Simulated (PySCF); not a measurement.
C$_{3}$H$_{10}$F$_{2}$GaN (SMILES CN(C)C.[F][GaH][F]), singlet, at a GFN2-xTB geometry (such geometries of metal compounds can be far from the true shape) (in this run its highest filled SCF level lies above zero, so its values depend strongly on the basis, on diffuse functions most of all), atoms displaced at random by about 0.03 Å a coordinate. Base run: PySCF with R2SCAN/STO-3G, gradient.

Here is a job for PySCF.
```python
from pyscf import gto, scf, dft

mol = gto.M(
    atom='''
Ga   -0.60664763   -0.06123473    0.74591749
H    -1.23406357   -1.43215657    1.11886979
F     0.55879228    0.52993760    1.86176904
F    -1.68860618    1.08817463    0.08164705
C     1.69446563   -1.29287549   -0.58173965
N     0.65254199   -0.29249830   -0.92942633
C     1.22968380    1.05916633   -1.20566166
C    -0.12525670   -0.76884475   -2.10808422
H     2.47410513   -1.31258059   -1.47240169
H     1.22278872   -2.25457679   -0.38332907
H     2.28153881   -0.92652128    0.24791358
H     0.44468256    1.71308928   -1.46115372
H     1.93076760    0.97057443   -2.06651287
H     1.77358412    1.37368632   -0.34179384
H     0.51154634   -0.86119784   -2.94298687
H    -0.57584446   -1.80595009   -1.84481471
H    -0.91198737   -0.05665348   -2.28824447
''',
    basis='sto-3g',
    verbose=4,
)

mf = dft.RKS(mol)
mf.xc = 'r2scan'
mf.kernel()
g = mf.nuc_grad_method()
grad = g.kernel()
```

The coordinate followed is y of atom 13.

Variants of this job, named by their change:

| change | dE/dx (Eh/bohr) | net force (Eh/bohr) |
|---|---|---|
| base | -0.004737 | 0.007536 |
| density fitting = on | -0.004737 | 0.007535 |
| finite difference step (bohr) = 0.05; conv_tol = 1e-11 | -0.004765 | - |
| grids.level = 0; grid_response = on | -0.005975 | 0.000000 |
| grids.level = 1; grid_response = off | -0.004768 | 0.008431 |
| finite difference step (bohr) = 1e-4; conv_tol = 1e-11 | -0.004746 | - |
| finite difference step (bohr) = 1e-3; conv_tol = 1e-11 | -0.004746 | - |
| conv_tol = 1e-11 | -0.004737 | 0.007536 |
| grids.level = 1; grid_response = on | -0.004721 | 0.000000 |
| finite difference step (bohr) = 1e-5; conv_tol = 1e-11 | -0.004746 | - |
| grid_response = on | -0.004746 | 0.000000 |
| grids.level = 5; grid_response = on | -0.004733 | 0.000000 |

The net force is zero for an exact gradient.
